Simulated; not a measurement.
**Nudged elastic band run: Cl2F2H2OTi**

The input (input.yaml):

```yaml
crystal:
  periodic: [false, false, false]
  atoms:
    - { symbol: Ti, position_ang: [-0.048641, 0.091593, 0.136829] }
    - { symbol: Cl, position_ang: [-0.469768, -0.298188, 2.307914] }
    - { symbol: F, position_ang: [1.605484, -0.01338, -0.463925] }
    - { symbol: Cl, position_ang: [-1.366759, 1.519766, -0.888145] }
    - { symbol: F, position_ang: [-0.639899, -1.417683, -0.496895] }
    - { symbol: O, position_ang: [0.953253, 1.952273, 1.080996] }
    - { symbol: H, position_ang: [1.910032, 1.849866, 0.905157] }
    - { symbol: H, position_ang: [0.847596, 1.823352, 2.046368] }
basis:
  gaussian: { orbitals: def2-SVP }
hamiltonian:
  xc: pbe
  dispersion: d4
neb:
  order_check: false
  images: 9
  f_tol: 0.05
  max_iterations: 60
  final_atoms:
    - { symbol: Ti, position_ang: [0.27748796, 0.41155698, -0.49853166] }
    - { symbol: Cl, position_ang: [-0.17252316, 0.25164038, 3.71345043] }
    - { symbol: F, position_ang: [1.63461526, -0.00721797, -1.50923783] }
    - { symbol: Cl, position_ang: [-1.09466877, 1.665022, -1.6644592] }
    - { symbol: F, position_ang: [-0.52475272, -1.01997248, 0.07679427] }
    - { symbol: O, position_ang: [0.87249874, 1.33709724, 0.92122416] }
    - { symbol: H, position_ang: [1.4877868, 2.09303716, 0.97668461] }
    - { symbol: H, position_ang: [0.31085389, 0.77643569, 2.61237423] }
  initial_path:
    images:
      - { positions_ang: [[-0.048641, 0.091593, 0.136829], [-0.469768, -0.298188, 2.307914], [1.605484, -0.01338, -0.463925], [-1.366759, 1.519766, -0.888145], [-0.639899, -1.417683, -0.496895], [0.953253, 1.952273, 1.080996], [1.910032, 1.849866, 0.905157], [0.847596, 1.823352, 2.046368]] }
      - { positions_ang: [[-0.03448792, 0.06863428, 0.11253458], [-0.37804063, -0.22820149, 2.39315537], [1.63533511, -0.01109701, -0.48588248], [-1.31863839, 1.58844322, -0.8785653], [-0.6718482, -1.44441726, -0.5099654], [0.92330227, 1.95154234, 0.99897237], [1.84616566, 1.84207304, 0.98184114], [0.7895101, 1.74062188, 2.01620873]] }
      - { positions_ang: [[-0.02033485, 0.04567555, 0.08824016], [-0.28631327, -0.15821498, 2.47839673], [1.66518621, -0.00881403, -0.50783997], [-1.27051778, 1.65712045, -0.8689856], [-0.70379739, -1.47115152, -0.5230358], [0.89335155, 1.95081169, 0.91694873], [1.78229932, 1.83428009, 1.05852528], [0.7314242, 1.65789176, 1.98604946]] }
      - { positions_ang: [[-0.00618177, 0.02271683, 0.06394574], [-0.1945859, -0.08822847, 2.5636381], [1.69503732, -0.00653104, -0.52979745], [-1.22239717, 1.72579767, -0.85940591], [-0.73574659, -1.49788578, -0.5361062], [0.86340082, 1.95008103, 0.8349251], [1.71843298, 1.82648713, 1.13520943], [0.6733383, 1.57516164, 1.95589019]] }
      - { positions_ang: [[0.00797131, -0.00024189, 0.03965132], [-0.10285853, -0.01824197, 2.64887946], [1.72488842, -0.00424806, -0.55175494], [-1.17427656, 1.79447489, -0.84982621], [-0.76769578, -1.52462005, -0.5491766], [0.8334501, 1.94935038, 0.75290147], [1.65456664, 1.81869417, 1.21189357], [0.6152524, 1.49243152, 1.92573093]] }
      - { positions_ang: [[0.02212438, -0.02320062, 0.0153569], [-0.01113116, 0.05174454, 2.73412083], [1.75473953, -0.00196507, -0.57371242], [-1.12615594, 1.86315211, -0.84024651], [-0.79964498, -1.55135431, -0.562247], [0.80349937, 1.94861972, 0.67087784], [1.5907003, 1.81090121, 1.28857771], [0.5571665, 1.4097014, 1.89557166]] }
      - { positions_ang: [[0.0731971, 0.0637509, -0.08742081], [-0.04340956, 0.09172371, 2.92998675], [1.73071467, -0.00301565, -0.7608175], [-1.11985851, 1.82352609, -1.00508905], [-0.74466653, -1.44507794, -0.43443875], [0.81729925, 1.82631522, 0.7209471], [1.5701176, 1.8673284, 1.22619909], [0.50790398, 1.28304826, 2.03893217]] }
      - { positions_ang: [[0.12426982, 0.15070242, -0.19019852], [-0.07568796, 0.13170288, 3.12585267], [1.70668982, -0.00406623, -0.94792258], [-1.11356107, 1.78390007, -1.16993159], [-0.68968807, -1.33880158, -0.3066305], [0.83109912, 1.70401073, 0.77101636], [1.5495349, 1.92375559, 1.16382047], [0.45864146, 1.15639512, 2.18229269]] }
      - { positions_ang: [[0.17534253, 0.23765394, -0.29297623], [-0.10796636, 0.17168204, 3.32171859], [1.68266497, -0.00511681, -1.13502767], [-1.10726364, 1.74427405, -1.33477413], [-0.63470962, -1.23252521, -0.17882224], [0.84489899, 1.58170623, 0.82108563], [1.5289522, 1.98018278, 1.10144185], [0.40937893, 1.02974197, 2.3256532]] }
      - { positions_ang: [[0.22641525, 0.32460546, -0.39575395], [-0.14024476, 0.21166121, 3.51758451], [1.65864011, -0.00616739, -1.32213275], [-1.10096621, 1.70464802, -1.49961666], [-0.57973117, -1.12624884, -0.05101399], [0.85869887, 1.45940173, 0.87115489], [1.5083695, 2.03660997, 1.03906323], [0.36011641, 0.90308883, 2.46901371]] }
      - { positions_ang: [[0.27748796, 0.41155698, -0.49853166], [-0.17252316, 0.25164038, 3.71345043], [1.63461526, -0.00721797, -1.50923783], [-1.09466877, 1.665022, -1.6644592], [-0.52475272, -1.01997248, 0.07679427], [0.87249874, 1.33709724, 0.92122416], [1.4877868, 2.09303716, 0.97668461], [0.31085389, 0.77643569, 2.61237423]] }
```

Launched with:

```bash
$ dft run input.yaml --threads 4 --pin off --max-ram 5120MiB --backend cpu --events-out ev --progress --plain --runs-dir out
```

Output, in part (warnings, iteration lines, the closing report on the highest movable image, with atoms numbered from 0):

```
NEB end point (image 0): max|allowed force component| = 1.420e-2 eV/Å (the criterion of neb.relax_end_points is 1.000e-2)
NEB end point (image 10): max|allowed force component| = 1.488e-2 eV/Å (the criterion of neb.relax_end_points is 1.000e-2)
NEB iter   1: max|band force component| = 9.176e0 eV/Å  barrier→ = 3.3408 eV  barrier← = 2.7796 eV  Δτ_max = 0.2000 Å  (444 SCF iters)
NEB iter   2: max|band force component| = 3.332e0 eV/Å  barrier→ = 1.3856 eV  barrier← = 0.8244 eV  Δτ_max = 0.2000 Å  (343 SCF iters)
NEB iter   3: max|band force component| = 1.350e0 eV/Å  barrier→ = 0.9788 eV  barrier← = 0.4176 eV  Δτ_max = 0.1978 Å  (336 SCF iters)
NEB iter   4: max|band force component| = 8.123e-1 eV/Å  barrier→ = 0.8946 eV  barrier← = 0.3334 eV  Δτ_max = 0.2000 Å  (326 SCF iters)
NEB iter   5: max|band force component| = 1.168e0 eV/Å  barrier→ = 0.9885 eV  barrier← = 0.4273 eV  Δτ_max = 0.0996 Å  (334 SCF iters)
NEB iter   6: max|band force component| = 9.017e-1 eV/Å  barrier→ = 0.9679 eV  barrier← = 0.4067 eV  Δτ_max = 0.1014 Å  (304 SCF iters)
NEB iter   7: max|band force component| = 5.867e-1 eV/Å  barrier→ = 0.8797 eV  barrier← = 0.3185 eV  Δτ_max = 0.0999 Å  (309 SCF iters)
NEB iter   8: max|band force component| = 5.404e-1 eV/Å  barrier→ = 0.8750 eV  barrier← = 0.3138 eV  Δτ_max = 0.0998 Å  (311 SCF iters)
NEB iter   9: max|band force component| = 5.652e-1 eV/Å  barrier→ = 0.8210 eV  barrier← = 0.2598 eV  Δτ_max = 0.0996 Å  (303 SCF iters)
NEB iter  10: max|band force component| = 5.399e-1 eV/Å  barrier→ = 0.7400 eV  barrier← = 0.1788 eV  Δτ_max = 0.0995 Å  (296 SCF iters)
NEB iter  11: max|band force component| = 3.472e-1 eV/Å  barrier→ = 0.6957 eV  barrier← = 0.1345 eV  CI = image 4  Δτ_max = 0.1989 Å  (300 SCF iters)
NEB iter  12: max|band force component| = 2.202e-1 eV/Å  barrier→ = 0.7085 eV  barrier← = 0.1473 eV  CI = image 4  Δτ_max = 0.1070 Å  (307 SCF iters)
NEB iter  13: max|band force component| = 1.848e-1 eV/Å  barrier→ = 0.7136 eV  barrier← = 0.1524 eV  CI = image 4  Δτ_max = 0.0545 Å  (287 SCF iters)
NEB iter  14: max|band force component| = 7.764e-2 eV/Å  barrier→ = 0.7167 eV  barrier← = 0.1555 eV  CI = image 4  Δτ_max = 0.0624 Å  (280 SCF iters)
NEB iter  15: max|band force component| = 5.375e-2 eV/Å  barrier→ = 0.7159 eV  barrier← = 0.1548 eV  CI = image 4  Δτ_max = 0.1859 Å  (277 SCF iters)
NEB iter  16: max|band force component| = 5.405e-1 eV/Å  barrier→ = 0.7150 eV  barrier← = 0.1538 eV  CI = image 4  Δτ_max = 0.1024 Å  (281 SCF iters)
NEB iter  17: max|band force component| = 2.111e-1 eV/Å  barrier→ = 0.7148 eV  barrier← = 0.1536 eV  CI = image 4  Δτ_max = 0.0347 Å  (275 SCF iters)
NEB iter  18: max|band force component| = 1.706e-1 eV/Å  barrier→ = 0.7147 eV  barrier← = 0.1535 eV  CI = image 4  Δτ_max = 0.1196 Å  (256 SCF iters)
NEB iter  19: max|band force component| = 3.202e-1 eV/Å  barrier→ = 0.7146 eV  barrier← = 0.1535 eV  CI = image 4  Δτ_max = 0.0650 Å  (268 SCF iters)
NEB iter  20: max|band force component| = 8.599e-2 eV/Å  barrier→ = 0.7145 eV  barrier← = 0.1534 eV  CI = image 4  Δτ_max = 0.0240 Å  (250 SCF iters)
NEB iter  21: max|band force component| = 3.562e-2 eV/Å  barrier→ = 0.7144 eV  barrier← = 0.1532 eV  CI = image 4  Δτ_max = 0.0000 Å  (529 SCF iters)
Total energy: -55641.80322124 eV, -2044.7985530118 hartree
Atom 0 at     0.171440     0.338340    -0.049126 Å, force    -0.001300    -0.005629     0.002199 eV/Å
Atom 1 at    -0.962446     0.557788     2.392287 Å, force    -0.000088    -0.000068     0.000089 eV/Å
Atom 2 at     1.403890     0.474580    -1.276068 Å, force     0.002008     0.001911    -0.001190 eV/Å
Atom 3 at    -1.540489     1.344636    -0.975045 Å, force    -0.000286    -0.001067    -0.000215 eV/Å
Atom 4 at    -0.032578    -1.384690     0.057229 Å, force     0.000038     0.004385     0.000429 eV/Å
Atom 5 at     1.267900     1.269694     1.223597 Å, force    -0.003910     0.010631     0.000153 eV/Å
Atom 6 at     2.108294     1.749024     1.099716 Å, force     0.003481    -0.006770    -0.001064 eV/Å
Atom 7 at     0.375286     1.158227     2.155709 Å, force     0.000057    -0.003392    -0.000400 eV/Å
Dipole moment:     0.552426     0.335939     0.100309 e Å
```

The forces met the threshold. A structure lower than the last end lies on the path between it and the top, so the climb from that side starts below the end, which may itself be a saddle point or a shallow side well. A vibrational analysis at the climbing image gives 2 clearly imaginary modes (497i, 97i cm⁻¹): a point of higher order. A lower path may pass nearby, or the ends, which weren't checked, may share the extra mode. The orbitals stay closed-shell, which can raise the energy where a bond breaks towards radicals; this wasn't checked here.

Final band (atoms are numbered from 1 in the order of the input):

```json
{"image": "0", "path coordinate (Å)": "0.00", "energy (kcal/mol)": "0.0", "Ti1–Cl2 (Å)": "2.25", "O6–H8 (Å)": "0.98", "Cl2–H8 (Å)": "2.51"}
{"image": "1", "path coordinate (Å)": "0.68", "energy (kcal/mol)": "1.5", "Ti1–Cl2 (Å)": "2.28", "O6–H8 (Å)": "0.98", "Cl2–H8 (Å)": "2.40"}
{"image": "2", "path coordinate (Å)": "1.36", "energy (kcal/mol)": "3.5", "Ti1–Cl2 (Å)": "2.31", "O6–H8 (Å)": "0.98", "Cl2–H8 (Å)": "2.34"}
{"image": "3", "path coordinate (Å)": "2.04", "energy (kcal/mol)": "6.2", "Ti1–Cl2 (Å)": "2.39", "O6–H8 (Å)": "1.00", "Cl2–H8 (Å)": "2.06"}
{"image": "4", "path coordinate (Å)": "2.71", "energy (kcal/mol)": "16.5", "Ti1–Cl2 (Å)": "2.70", "O6–H8 (Å)": "1.30", "Cl2–H8 (Å)": "1.49"}
{"image": "5", "path coordinate (Å)": "3.21", "energy (kcal/mol)": "13.5", "Ti1–Cl2 (Å)": "3.03", "O6–H8 (Å)": "1.68", "Cl2–H8 (Å)": "1.33"}
{"image": "6", "path coordinate (Å)": "3.70", "energy (kcal/mol)": "12.5", "Ti1–Cl2 (Å)": "3.47", "O6–H8 (Å)": "1.89", "Cl2–H8 (Å)": "1.31"}
{"image": "7", "path coordinate (Å)": "4.20", "energy (kcal/mol)": "12.6", "Ti1–Cl2 (Å)": "3.74", "O6–H8 (Å)": "1.89", "Cl2–H8 (Å)": "1.31"}
{"image": "8", "path coordinate (Å)": "4.69", "energy (kcal/mol)": "12.8", "Ti1–Cl2 (Å)": "3.95", "O6–H8 (Å)": "1.88", "Cl2–H8 (Å)": "1.31"}
{"image": "9", "path coordinate (Å)": "5.19", "energy (kcal/mol)": "12.9", "Ti1–Cl2 (Å)": "4.13", "O6–H8 (Å)": "1.87", "Cl2–H8 (Å)": "1.31"}
{"image": "10", "path coordinate (Å)": "5.68", "energy (kcal/mol)": "12.9", "Ti1–Cl2 (Å)": "4.24", "O6–H8 (Å)": "1.87", "Cl2–H8 (Å)": "1.31"}
```

Time of the run: 5 min on 4 threads of Arm Neoverse V1, with other jobs on the host, peak memory 0.19 GiB.
